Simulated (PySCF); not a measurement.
BeF2, charge +1, sextet, at a GFN2-xTB geometry of the parent state (such geometries of metal compounds can be far from the true shape) (a state made from the parent by changing its charge and spin; the sextet is a highly excited state, as the cation's ground state is a doublet).

Here is a job for PySCF.
```python
from pyscf import gto, scf, dft

mol = gto.M(
    atom='''
Be    0.00000000    0.00000000    0.00000000
F    -0.00000000   -0.00000000   -1.40271250
F     0.00000000    0.00000000    1.40271250
''',
    basis='def2-svp',
    charge=1,
    spin=5,
    verbose=4,
)

mf = dft.UKS(mol)
mf.xc = 'b3lyp'
mf.kernel()
mf.analyze()
```

Task: What does this run give for the total energy, <S^2>?

Result: 
The total energy is -212.999307 Ha and the <S^2> is 8.757.

These values belong to the state on which the SCF converged, which isn't shown to be the lowest.
